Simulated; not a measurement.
Input (SVWN5/def2-TZVPD):

Input:
```yaml
crystal:
  periodic: [false, false, false]
  atoms:
    - {symbol: W, position_ang: [-0.00000000, -0.00000000, -0.12789373]}
    - {symbol: C, position_ang: [0.00000000, 0.00000000, 1.57735606]}
basis:
  gaussian:
    orbitals: def2-TZVPD
hamiltonian:
  xc: {name: SVWN5}
total_charge: -1
magnetization: {spin_polarized: true, initial_magnetization: 1}
```

Output:

```
Functional definition: SVWN5
integrals: 0.01 GiB planned
520 factors; their error is unknown
mean field: 0.20 GiB planned
mean field evaluation 1: about -2835.4877 eV, gradient 4.8e1 eV
mean field evaluation 2: about -2679.2066 eV, gradient 1.5e2 eV
mean field evaluation 4: about -2843.7073 eV, gradient 2.1e1 eV
mean field evaluation 8: about -2845.8827 eV, gradient 4.8e-1 eV
mean field evaluation 16: about -2845.8790 eV, gradient 2.7e-4 eV
mean field evaluation 32: about -2844.7261 eV, gradient 1.2e-1 eV
mean field evaluation 64: about -2845.8589 eV, gradient 5.7e-1 eV
mean field evaluation 96: about -2842.0006 eV, gradient 1.6e1 eV
mean field evaluation 128: about -2845.8799 eV, gradient 3.2e-3 eV
mean field -2845.87901408 eV, -104.5841247612 hartree, gradient 8.4e-6 eV, S^2 0.760038; 5 other end points of the search recorded, 0 dependent functions left out
reference -2845.87904382 eV, -104.5841258541 hartree; 11, 10 occupied and 69, 70 virtual orbitals, 520 factors
Total energy: -2845.87904382 eV, -104.5841258541 hartree
```

This state (charge -1, doublet) is run at the relaxed geometry of the species with charge 0 and multiplicity 3.
